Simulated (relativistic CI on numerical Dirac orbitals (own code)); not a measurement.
**Energy levels of Ts49+**

Calculated at this level of theory: Dirac-Coulomb-Breit CI, orbitals from a KLI potential per configuration, QED by a radiative potential, unscaled Slater integrals (own radial code, finite nucleus).

CI space (outside the closed core [Kr] 4d10): 4f14 5s2 5p6, 4f14 5s2 5p5 5d, 4f14 5s2 5p5 5f, 4f14 5s 5p6 5d, 4f14 5s2 5p5 5g, 4f14 5s 5p6 5f, 4f14 5s2 5p5 6s, 4f14 5s 5p6 5g, 4f14 5s2 5p5 6p, 4f14 5s2 5p5 6d, 4f14 5s 5p6 6s, 4f13 5s2 5p6 5d, 4f14 5s2 5p5 6f, 4f14 5s2 5p5 7s, 4f14 5s 5p6 6p, 4f14 5p6 5d2, 4f14 5p5 5d3, 4f14 5p5 5d2 5f, 4f14 5p5 5d2 5g, 4f14 5p5 5d2 6s, 4f14 5p6 5f2, 4f14 5p5 5d 5f2, 4f14 5p5 5f3, 4f14 5p5 5f2 5g, 4f14 5p5 5f2 6s, 4f14 5p6 5g2, 4f14 5p5 5d 5g2, 4f14 5p5 5f 5g2, 4f14 5p5 5g3, 4f14 5p5 5g2 6s. Double excitations out of closed p, d and f shells are left out; levels of such configurations are missing from the list, as are those of other unlisted configurations, and high levels can miss mixing partners. These lack a partner that the ground configuration has and come out too high: 4f14 5s2 5p5 6p, 4f14 5s2 5p5 6d, 4f13 5s2 5p6 5d, 4f14 5s2 5p5 6f, 4f14 5s2 5p5 7s.

```tsv
No.	Configuration	Term	J	E (eV)	%	Lifetime (s)
1	4f14 5s2 5p6	1S	0	0.000	100	
2	4f14 5s2 5p5 5d	3P°	0	177.943	100	
3	4f14 5s2 5p5 5d	3P°	1	183.791	64	2.66e-11
4	4f14 5s2 5p5 5d	3F°	3	185.426	55	7.86e-03
5	4f14 5s2 5p5 5d	3D°	2	186.697	54	6.87e-03
6	4f14 5s2 5p5 5d	3F°	4	237.132	100	1.26e-06
7	4f14 5s2 5p5 5d	1D°	2	239.568	47	9.55e-07
8	4f14 5s2 5p5 5d	3D°	3	244.608	70	9.11e-07
9	4f14 5s2 5p5 5d	1P°	1	262.818	59	3.07e-13
10	4f14 5s2 5p5 5f	3D	1	471.610	100	4.85e-13
11	4f14 5s2 5p5 5f	3D	2	477.095	61	4.61e-13
12	4f14 5s2 5p5 5f	3G	4	477.428	55	4.31e-13
13	4f14 5s2 5p5 5f	3F	3	480.118	52	4.19e-13
14	4f14 5s2 5p5 5f	3G	5	490.365	100	6.20e-13
15	4f14 5s2 5p5 5f	1F	3	493.269	46	6.32e-13
16	4f14 5s2 5p5 5f	3F	4	496.899	70	6.05e-13
17	4f14 5s2 5p5 5f	1D	2	500.142	64	6.88e-13
18	4f14 5s2 5p5 5d	3F°	2	538.258	74	1.59e-09
19	4f14 5s2 5p5 5d	3D°	1	553.941	46	7.13e-14
20	4f14 5s2 5p5 6s	3P°	2	590.075	93	7.60e-10
21	4f14 5s2 5p5 6s	1P°	1	593.374	66	1.11e-13
22	4f14 5s2 5p5 5d	3P°	2	594.973	44	1.17e-09
23	4f14 5s2 5p5 5d	3F°	3	596.527	43	1.45e-09
24	4f14 5s2 5p5 6p	3P	1	654.729	49	1.69e-13
25	4f14 5s2 5p5 6p	3D	2	655.793	50	1.80e-13
26	4f14 5s 5p6 5d	3D	1	675.387	99	7.04e-14
27	4f14 5s 5p6 5d	3D	2	678.286	67	7.32e-14
28	4f14 5s2 5p5 5g	3F°	2	717.458	100	8.21e-13
29	4f14 5s2 5p5 5g	3F°	3	721.225	73	8.42e-13
30	4f14 5s2 5p5 5g	3H°	5	721.405	55	7.82e-13
31	4f14 5s2 5p5 5g	3H°	6	722.685	100	8.98e-13
32	4f14 5s2 5p5 5g	3G°	4	724.977	61	7.75e-13
33	4f14 5s2 5p5 5g	1G°	4	726.413	59	8.77e-13
34	4f14 5s2 5p5 5g	1F°	3	728.700	63	8.99e-13
35	4f14 5s2 5p5 5g	3G°	5	728.943	70	8.75e-13
36	4f14 5s 5p6 5d	3D	3	729.419	99	7.77e-14
37	4f14 5s 5p6 5d	1D	2	736.129	67	7.77e-14
38	4f14 5s2 5p5 6p	1P	1	818.739	55	1.68e-13
39	4f14 5s2 5p5 6p	3D	3	818.853	100	1.69e-13
40	4f14 5s2 5p5 6p	3P	2	822.021	67	1.65e-13
41	4f14 5s2 5p5 6p	1S	0	828.485	64	1.78e-13
42	4f14 5s2 5p5 5f	3G	3	832.130	73	4.31e-13
43	4f14 5s2 5p5 5f	3F	2	838.662	44	4.04e-13
44	4f14 5s2 5p5 5f	3D	3	849.083	53	4.85e-13
45	4f14 5s2 5p5 5f	3G	4	849.372	41	6.25e-13
```

Energies count from the lowest computed level; ° marks odd parity; lifetimes are radiative, by E1, M1, E2, M2, E3 decay to levels of this space only; some are left blank where a channel outside the calculation adds to the decay or the decay crosses a small, uncertain gap.

The mean weight of the leading LS term, summed over parents, in these 45 levels is 68 %, and that of the leading jj configuration (from the same eigenvectors) 97 %, so jj coupling describes them better and the LS labels are nominal.

At this charge energies of transitions that change n are usually good to better than 1 %, and those within a shell (Δn = 0) to a few per cent.

LS names give the leading component of a level, which can be under half, so a name can repeat, a term be missing and a line seem to break the LS rules.

Time and hardware: the run behind this needed 5.4 s on one thread of Intel Xeon 6975P-C (Granite Rapids). The host was shared with other jobs, which can slow a run.
